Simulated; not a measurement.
## Appearance energy of a fragment ion: CTeF3 → [CF3]+ + Te + e⁻

Species: CTeF3 `FC(F)(F)[Te]`, doublet; [CF3]+ `F[C+](F)F`, singlet; Te atom, triplet. 

Shapes, held fixed at every level: PBE0-D4/def2-TZVP. Programs: an electronic-structure code. Electronic energies: no zero-point or thermal term.

Task: Estimate ΔE of this reaction.

Result: The highest level, CCSD(T)/def2-TZVPP, gives ΔE = +11.00 eV; the levels span +10.44 to +11.34. The column of differences is taken from that level and isn't an error. No measured value is set beside it here. Open shells run unrestricted. For atoms past krypton def2 sets carry core potentials with scalar relativity. Outer-core shells of Te are correlated, in sets that cover them unevenly. The onset seen in experiment also holds zero-point changes and kinetic shifts. Spin-orbit coupling lowers the free atoms by 25.2 kJ/mol; that is left out. Core time is wall time times threads, on shared x86 and Arm servers, and rough.

```
                level                   kind  ΔE (eV)  less CCSD(T)/def2-TZVPP core time (sum over the molecules)
    PBE-D4/def2-TZVPP                    GGA   +11.25                    +0.25                               15 s
  B3LYP-D4/def2-TZVPP          global hybrid   +11.34                    +0.34                               23 s
   PBE0-D4/def2-TZVPP          global hybrid   +11.21                    +0.21                               16 s
r2SCAN0-D4/def2-TZVPP          global hybrid   +11.16                    +0.16                               38 s
     CCSD(T)/def2-SVP  coupled cluster or CI   +10.44                    -0.56                               20 s
      CCSD/def2-TZVPP  coupled cluster or CI   +10.91                    -0.09                                  –
   CCSD(T)/def2-TZVPP  coupled cluster or CI   +11.00                     0.00                            5.8 min
```

Timing: 20 timed runs behind this (inputs of 4 to 6 atoms) took 0.95 s to 2.1 min of wall time each (median 4.3 s), on 2 to 4 threads of AMD EPYC 9R45 (where recorded). For example: PBE-D4/def2-TZVPP single point (3 runs), 1.4 to 3 s each; CCSD(T)/def2-SVP single point (3 runs), 0.95 to 4.5 s each; r2SCAN0-D4/def2-TZVPP single point (3 runs), 2.9 to 8 s each; CCSD(T)/def2-TZVPP single point (3 runs), 6 s to 2.1 min each. The times give a sense of scale, and aren't a controlled comparison. Some hosts were shared, so the times are rough. The program was a development build.
